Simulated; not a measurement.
Isomers of C10H24N2O2W (singlet), relaxed with PBE-D4/def2-SVP; total energies from the program at RPA@PBE/def2-TZVP.

```
isomer                                                                                                                                description  energy (Eh)
     A                            point group C2; 6 × C–C 1.54 Å; 2 × C–O 1.40 Å; 2 × N–W 1.78 Å; 2 × O–W 1.91 Å; 2 × C–N 1.44 Å; 24 × C–H 1.11 Å   -722.58184
     B  point group not assigned; 6 × C–C 1.53 to 1.54 Å; 2 × N–W 1.78 Å; 2 × O–W 1.91 Å; 2 × C–N 1.42 Å; 2 × C–O 1.44 Å; 24 × C–H 1.11 to 1.12 Å   -722.59090
```

In the def2 sets W takes a core potential; there is no spin–orbit coupling. Correlated methods freeze 14 core orbitals; core or outer-core shells of W are correlated, in sets that lack core-valence functions.

Question: Work out the relative energies (1 Eh = 2625.5 kJ/mol) and the Boltzmann populations at 1200 K from electronic energies alone (R = 8.314 J/mol/K).

Answer: ΔE: A 23.8, B 0.0 kJ/mol. RT = 9.98 kJ/mol. Factors exp(−ΔE/RT): A 0.0921, B 1; sum 1.092. Populations: A 8.4 %, B 91.6 %. Zero-point energy, vibrational entropy and symmetry numbers are left out and can shift these; an error of 4 kJ/mol changes a ratio by a factor of 1.5. Over the other density-functional and correlated levels in def2 sets, the gap between B and A ranges from 17 to 36 kJ/mol.

Cost: of two timed runs behind this (inputs of 39 atoms), the shorter needed 13 s of wall time and the longer 14 s, on one NVIDIA H100 GPU, with 2 threads of AMD EPYC 7R13. Launch command: `dft run in.yaml --threads 2 --pin off --events-out ev --progress --plain --max-ram 32768MiB --backend cuda --devices 0, --max-vram 18GiB`. The hosts and some GPUs were shared with other jobs. The program was a development build.
